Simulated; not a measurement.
Program: an electronic-structure code.

input.yaml

```yaml
crystal:
  periodic: [false, false, false]
  atoms:
    - { symbol: Ga, position_ang: [-0.108796, -0.863962, -0.237344] }
    - { symbol: O, position_ang: [-0.27231, 0.305195, 1.121364] }
    - { symbol: H, position_ang: [-1.115122, 0.277527, 1.592451] }
    - { symbol: H, position_ang: [1.27319, -0.77745, -0.955541] }
    - { symbol: H, position_ang: [-1.330012, -1.802816, -0.536715] }
    - { symbol: H, position_ang: [0.447687, 3.211552, 2.239278] }
    - { symbol: H, position_ang: [0.344463, 2.512555, 1.951405] }
basis:
  gaussian: { orbitals: def2-SVP }
hamiltonian:
  xc: b3lyp
neb:
  order_check: false
  images: 9
  f_tol: 0.05
  max_iterations: 8
  max_displacement: 0.5
  optimiser: lbfgs
  final_atoms:
    - { symbol: Ga, position_ang: [0.0796872, 0.33729267, -0.22159465] }
    - { symbol: O, position_ang: [-0.10663898, 0.27940393, 1.98194875] }
    - { symbol: H, position_ang: [-1.01146039, 0.03465266, 2.22707867] }
    - { symbol: H, position_ang: [1.4468967, -0.42776078, -0.39109379] }
    - { symbol: H, position_ang: [-1.28285767, -0.43292323, -0.46799753] }
    - { symbol: H, position_ang: [0.06462078, 1.91937646, -0.32559693] }
    - { symbol: H, position_ang: [0.04885235, 1.15255928, 2.37215348] }
  initial_path:
    images:
      - { positions_ang: [[-0.108796, -0.863962, -0.237344], [-0.27231, 0.305195, 1.121364], [-1.115122, 0.277527, 1.592451], [1.27319, -0.77745, -0.955541], [-1.330012, -1.802816, -0.536715], [0.447687, 3.211552, 2.239278], [0.344463, 2.512555, 1.951405]] }
      - { positions_ang: [[-0.07519988, -0.71813443, -0.16878126], [-0.24791354, 0.29888262, 1.33622185], [-1.11143941, 0.23649623, 1.77101187], [1.31624327, -0.68206194, -0.86895218], [-1.30728551, -1.49601303, -0.58935522], [0.38605013, 2.91257015, 1.86251583], [0.27864495, 2.31086139, 1.83223711]] }
      - { positions_ang: [[-0.04160376, -0.57230685, -0.10021852], [-0.22351708, 0.29257025, 1.5510797], [-1.10775683, 0.19546547, 1.94957274], [1.35929654, -0.58667388, -0.78236337], [-1.28455902, -1.18921006, -0.64199544], [0.32441326, 2.61358829, 1.48575366], [0.21282689, 2.10916778, 1.71306922]] }
      - { positions_ang: [[-0.00800765, -0.42647928, -0.03165578], [-0.19912063, 0.28625787, 1.76593755], [-1.10407424, 0.1544347, 2.12813361], [1.40234981, -0.49128581, -0.69577455], [-1.26183253, -0.88240708, -0.69463566], [0.2627764, 2.31460644, 1.10899149], [0.14700884, 1.90747417, 1.59390133]] }
      - { positions_ang: [[0.02558847, -0.28065171, 0.03690696], [-0.17472417, 0.27994549, 1.9807954], [-1.10039166, 0.11340393, 2.30669448], [1.44540308, -0.39589775, -0.60918573], [-1.23910604, -0.57560411, -0.74727588], [0.20113953, 2.01562459, 0.73222932], [0.08119078, 1.70578055, 1.47473344]] }
      - { positions_ang: [[0.05918459, -0.13482413, 0.1054697], [-0.15032771, 0.27363312, 2.19565325], [-1.09670907, 0.07237317, 2.48525536], [1.48845635, -0.30050969, -0.52259692], [-1.21637955, -0.26880114, -0.79991609], [0.13950266, 1.71664274, 0.35546715], [0.01537273, 1.50408694, 1.35556555]] }
      - { positions_ang: [[0.06328511, -0.04040077, 0.04005683], [-0.14158996, 0.27478728, 2.15291235], [-1.07965933, 0.06482907, 2.43362002], [1.48014442, -0.32595991, -0.49629629], [-1.22967518, -0.30162556, -0.73353238], [0.12452629, 1.75718948, 0.21925434], [0.02206865, 1.43378141, 1.55888313]] }
      - { positions_ang: [[0.06738563, 0.05402259, -0.02535604], [-0.13285222, 0.27594144, 2.11017145], [-1.0626096, 0.05728496, 2.38198468], [1.47183249, -0.35141013, -0.46999567], [-1.2429708, -0.33444997, -0.66714867], [0.10954991, 1.79773623, 0.08304152], [0.02876458, 1.36347588, 1.76220072]] }
      - { positions_ang: [[0.07148616, 0.14844595, -0.09076891], [-0.12411447, 0.27709561, 2.06743055], [-1.04555986, 0.04974086, 2.33034934], [1.46352056, -0.37686035, -0.44369504], [-1.25626642, -0.36727439, -0.60076495], [0.09457353, 1.83828297, -0.0531713], [0.0354605, 1.29317035, 1.96551831]] }
      - { positions_ang: [[0.07558668, 0.24286931, -0.15618178], [-0.11537672, 0.27824977, 2.02468965], [-1.02851012, 0.04219676, 2.278714], [1.45520863, -0.40231056, -0.41739442], [-1.26956205, -0.40009881, -0.53438124], [0.07959716, 1.87882972, -0.18938411], [0.04215642, 1.22286482, 2.1688359]] }
      - { positions_ang: [[0.0796872, 0.33729267, -0.22159465], [-0.10663898, 0.27940393, 1.98194875], [-1.01146039, 0.03465266, 2.22707867], [1.4468967, -0.42776078, -0.39109379], [-1.28285767, -0.43292323, -0.46799753], [0.06462078, 1.91937646, -0.32559693], [0.04885235, 1.15255928, 2.37215348]] }
  n_images: 5
```

Launched with:

```bash
$ dft run input.yaml --threads 1 --pin off --max-ram 2048MiB --backend cpu --events-out ev --progress --plain --runs-dir out
```

Q: What does the program answer?

A: The input was rejected before any iteration.

```
Error: YAML parse error: error: line 43 column 3: unknown field `n_images`, expected one of images, spring, climbing, order_check, relax_end_points, f_tol, exx_force_gate, max_iterations, max_displacement, density_extrapolation, optimiser, initial_path, freeze_fraction, magnetization_jump, magnetization_bend, levels_near_fermi, parallel_images, constraints, final_atoms
  --> <input>:43:3
   |
41 |       - { positions_ang: [[0.07558668, 0.24286931, -0.15618178], [-…
42 |       - { positions_ang: [[0.0796872, 0.33729267, -0.22159465], [-0…
43 |   n_images: 5
   |   ^ unknown field `n_images`, expected one of images, spring, climbing, order_check, relax_end_points, f_tol, exx_force_gate, max_iterations, max_displacement, density_extrapolation, optimiser, initial_path, freeze_fraction, magnetization_jump, magnetization_bend, levels_near_fermi, parallel_images, constraints, final_atoms
```

Timing: the B3LYP/def2-SVP path search behind this (7 atoms in its input) lasted 0.02 s of wall time on one thread of Intel Xeon 6975P-C (Granite Rapids). The host was shared, and the program was a development build.
